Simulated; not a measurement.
Input:

```yaml
crystal:
  periodic: [false, false, false]
  atoms:
    - { symbol: B, position_ang: [-0.47423, 1.7781, -1.49128] }
    - { symbol: Sn, position_ang: [-1.03779, -0.46001, -0.89731] }
    - { symbol: Al, position_ang: [0.47867, -1.30415, 1.24159] }
    - { symbol: H, position_ang: [-0.97346, 2.70863, -0.97469] }
    - { symbol: H, position_ang: [0.3897, 2.01623, -2.25285] }
    - { symbol: H, position_ang: [-0.70811, -0.03925, 1.2833] }
    - { symbol: H, position_ang: [1.08786, -0.87569, -0.32642] }
    - { symbol: H, position_ang: [-0.30805, -2.681, 1.07184] }
    - { symbol: H, position_ang: [1.5454, -1.14287, 2.34583] }
basis:
  gaussian: { orbitals: def2-SVP }
hamiltonian:
  xc: blyp
  dispersion: d4
relax:
  f_tol: 0.015
  max_steps: 40
```

Command:

```bash
$ dft run input.yaml --threads 1 --pin off --max-ram 2048MiB --backend cpu --events-out ev --progress --plain --runs-dir out
```

Hardware: 1 thread of Intel(R) Xeon(R) Processor @ 2.50GHz (Skylake/Cascade Lake) (shared host).

Problem. Roughly how long does this run take, and how much memory?

Solution. 2.1 min, with a peak of 0.14 GiB, for 24 ionic steps.
